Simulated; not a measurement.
W(mesitylene)(CO)3 (C12H12O3W), relaxed as a singlet with RKS PBE-D4/def2-SVP, starting from the GFN2-xTB geometry. Force threshold 0.03 eV/Å.

In the def2 sets W takes a core potential; there is no spin–orbit coupling.

Start:

```xyz
28

C    -2.837    1.078   -0.019
C    -1.381    0.800    0.208
C    -0.980   -0.039    1.272
C     0.382   -0.255    1.543
C     0.803   -1.085    2.719
C     1.355    0.408    0.760
C     0.974    1.245   -0.302
C     2.005    2.004   -1.083
C    -0.401    1.451   -0.560
C     0.580   -2.749   -0.435
C     0.957   -1.132   -2.427
C    -1.454   -1.755   -1.700
O     0.924   -3.821   -0.214
O     1.531   -1.219   -3.417
O    -2.346   -2.222   -2.249
W     0.013   -0.901   -0.730
H    -3.019    1.397   -1.044
H    -3.438    0.192    0.180
H    -3.170    1.872    0.652
H    -1.733   -0.480    1.917
H     1.751   -1.583    2.526
H     0.055   -1.841    2.950
H     0.926   -0.446    3.596
H     2.405    0.308    1.017
H     2.964    1.490   -1.067
H     1.695    2.128   -2.119
H     2.141    2.996   -0.648
H    -0.699    2.159   -1.326
```

| step | energy (eV) | largest force component (eV/Å) | SCF passes |
| --- | --- | --- | --- |
| 1 | -20575.5290 | 2.107 | 25 |
| 2 | -20575.8540 | 0.552 | 29 |
| 3 | -20575.8787 | 0.156 | 24 |
| 4 | -20575.8820 | 0.082 | 24 |
| 5 | -20575.8834 | 0.028 | 24 |

Force components are those of the run's own axes.

End:

```xyz
28

C    -2.869    1.033   -0.062
C    -1.406    0.804    0.207
C    -0.995   -0.037    1.297
C     0.392   -0.266    1.563
C     0.816   -1.152    2.704
C     1.377    0.421    0.775
C     0.989    1.262   -0.315
C     2.026    1.976   -1.139
C    -0.409    1.479   -0.566
C     0.606   -2.713   -0.278
C     1.028   -0.988   -2.403
C    -1.554   -1.642   -1.641
O     0.972   -3.779    0.041
O     1.651   -0.990   -3.395
O    -2.522   -2.049   -2.161
W     0.013   -0.863   -0.698
H    -3.044    1.318   -1.117
H    -3.464    0.124    0.152
H    -3.254    1.852    0.583
H    -1.755   -0.551    1.900
H     1.776   -1.658    2.485
H     0.056   -1.929    2.913
H     0.952   -0.548    3.627
H     2.444    0.256    0.980
H     2.985    1.424   -1.145
H     1.692    2.097   -2.188
H     2.215    2.988   -0.723
H    -0.715    2.131   -1.395
```

By distances, no bond broke or formed. The bond that changes most is C12–W16, from 1.96 to 1.99 Å (atoms count from 1).

No frequencies were taken in this run, so the end may be a saddle point.

It took 15 s on 2 threads of AMD EPYC 7R13 on a shared host and a share (18 GiB) of an NVIDIA H100 80GB HBM3, peak host memory 0.99 GiB.
